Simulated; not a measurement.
A set of 12 reactions (group exchange), with CCSD(T)/CBS values in kJ/mol:

```json
{"reaction": "`CB(C)[SiH2]N` + `CC=O` → `C[SiH2]N` + `CB(C)C=O`", "ΔE": "-40.4"}
{"reaction": "`C=CCCCl` + CH₃OH → `OCCCCl` + `C=C`", "ΔE": "-1.7"}
{"reaction": "`O[SiH2][SiH2][SeH]` + `C[SiH](O)O` → `O[SiH2]C[SiH](O)O` + `[SiH3][SeH]`", "ΔE": "-19.0"}
{"reaction": "`[SiH3][SiH2][SnH3]` + `CC=N` → `N=C[CH2][SnH3]` + `[SiH3][SiH3]`", "ΔE": "46.2"}
{"reaction": "`[CH3][AlH][SiH2][SnH3]` + `COC=O` → `CO[SiH2][SnH3]` + `[CH3][AlH][CH]=O`", "ΔE": "5.9"}
{"reaction": "`BC(=C)Cl` + `[OH][GaH][F]` → `[BH2][Ga]([OH])[F]` + `C=CCl`", "ΔE": "25.9"}
{"reaction": "`C[SiH2]B(F)Cl` + `CCCCl` → `FB(Cl)CCl` + `CC[SiH2]C`", "ΔE": "-37.2"}
{"reaction": "`C=C[SiH2]N[SiH3]` + `CSC(O)S` → `C=C[SiH2]N[SiH2]O` + `CSCS`", "ΔE": "-191.7"}
{"reaction": "`C#C[SiH2]CCl` + `[CH3][InH2]` → `ClC[CH2][InH2]` + `C#C[SiH3]`", "ΔE": "12.0"}
{"reaction": "`C[SiH](C)CCl` + `COCCO` → `CO[SiH](C)C` + `OCCCCl`", "ΔE": "-131.1"}
{"reaction": "`[SiH3][GeH3]` + `C=CCCC=C` → `C=CCC[SiH3]` + `C=[CH][GeH3]`", "ΔE": "11.0"}
{"reaction": "`CNN` + `C[BH][ZnH]` → `C[B](C)[ZnH]` + `NN`", "ΔE": "-70.3"}
```

Isolated molecules relaxed with PBE0-D4/def2-TZVP; ΔE leaves out vibrations. CCSD(T)/CBS is the MP2 limit (def2-TZVPP, def2-QZVPP) plus CCSD(T) − MP2 in def2-TZVPP, frozen cores. This one scheme is used for every species. DFT in def2-TZVPP. B3LYP here is the variant with VWN-RPA as its local correlation; programs differ in this. Elements past krypton have def2 core potentials. For Ga, Ge, In, Se, Sn outer-core shells are correlated without core-valence functions, which leaves a few kJ/mol of doubt a bond. Scalar relativity is left out up to krypton. One conformer a species, not always the lowest. Close contacts that the SMILES don't draw, and that count in the energies: In···Cl 2.94 Å in `ClC[CH2][InH2]`.

Task: Give the mean, mean absolute and largest difference (level minus CCSD(T)/CBS, kJ/mol) for: PBE-D4, r2SCAN-D4, B3LYP-D4, ωB97X-V, ωB97M-V, B2PLYP, PBE, PBE0, B3LYP, HF/def2-TZVPP, SCS-MP2/def2-TZVPP, CCSD/def2-TZVPP, HF/CBS(def2), MP2/CBS(def2). (Best estimate.)

Result: Computed: 
```tsv
level	mean	mean absolute	largest
PBE-D4	9.6	10.0	28.9
r2SCAN-D4	4.5	5.0	20.3
B3LYP-D4	2.9	3.1	7.9
ωB97X-V	3.4	3.4	8.4
ωB97M-V	0.2	2.9	6.4
B2PLYP	1.4	2.2	7.7
PBE	10.1	10.2	30.1
PBE0	7.9	7.9	26.6
B3LYP	3.6	3.7	9.7
HF/def2-TZVPP	0.0	4.7	14.2
SCS-MP2/def2-TZVPP	-1.5	4.3	-7.6
CCSD/def2-TZVPP	0.5	1.7	6.1
HF/CBS(def2)	-0.3	5.5	14.5
MP2/CBS(def2)	-2.9	4.3	-7.9
```

The largest T1 diagnostic in the set is 0.015, for `COC=O` (customary mark 0.02).

CCSD(T)/CBS is a level of theory with its own doubt, and the functionals carry their triple-zeta basis error, so these figures describe this set and don't rank the functionals.

Wall-clock times of runs on species here (5 to 16 atoms): PBE-D4/def2-TZVPP single point (47 runs), 0.55 to 8.5 s each on 2 to 4 threads, plus one NVIDIA H100 GPU for 3 of the runs; B97M-V/def2-TZVPP single point (34 runs), 1.4 to 16 s each on 2 to 4 threads, plus one NVIDIA H100 GPU for one of the runs; MP2/def2-QZVPP single point (40 runs), 4.8 to 70 s each on 2 to 4 threads, plus one NVIDIA H100 GPU for 4 of the runs; PBE0-D4/def2-TZVP vibrational analysis (34 runs), 9 s to 4.7 min each on 2 to 4 threads, plus one NVIDIA H100 GPU for one of the runs. They ran on various AMD EPYC, Arm Neoverse and Intel Xeon processors (where recorded). Some hosts and some GPUs were shared, and the program was a development build.
